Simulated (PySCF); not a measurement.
## From HF to CCSD(T): MPb along the halogens

HF and CCSD(T) in PySCF with def2-SVP on every atom (core potentials on I, Pb, At), for the lowest determinant that a PBE0 search found; no spin–orbit coupling.

```tsv
molecule	state (unpaired electrons)	HF Re (Å)	HF ωe (cm⁻¹)	HF De (eV)	CCSD(T) Re (Å)	CCSD(T) ωe (cm⁻¹)	CCSD(T) De (eV)
PbF	doublet (π ↑)	2.056	559	2.36	2.069	549	3.90
PbCl	doublet (π ↑)	2.513	317	2.30	2.499	324	3.15
PbBr	doublet (π ↑)	2.667	207	2.09	2.652	213	2.94
PbI	doublet (π ↑)	2.873	158	1.71	2.852	164	2.52
AtPb	doublet (π ↑)	2.954	133	1.51	?	?	?
```

Question: Estimate the CCSD(T) values of AtPb by adding the mean shift from HF to CCSD(T) of the other rows, and compare with the calculation.

Answer: The mean shifts are -0.9 pm, +2 cm⁻¹ and +1.01 eV, which give 2.945 Å, 135 cm⁻¹ and 2.52 eV. CCSD(T)/def2-SVP gives Re = 2.940 Å, ωe = 137 cm⁻¹, De = 2.36 eV.

Question: What are the mean differences of HF from CCSD(T) over the whole series?

Answer: Re +1.0 pm, ωe -3 cm⁻¹, De -0.98 eV.

In a basis of this size CCSD(T) is itself not converged; it tends to give bonds that are too long and too weak.

Correlated steps freeze the inner cores (5 to 13 orbitals); shallow outer-core shells are correlated. Correlated levels converge slowly with the basis: in double zeta they bind strong bonds too weakly, by up to about 1 eV, and carry superposition errors of some tenths. Spin–orbit coupling is left out, which matters for elements this heavy, above all for dissociation energies. States were picked by a PBE0 search and need not be the measured ground states.
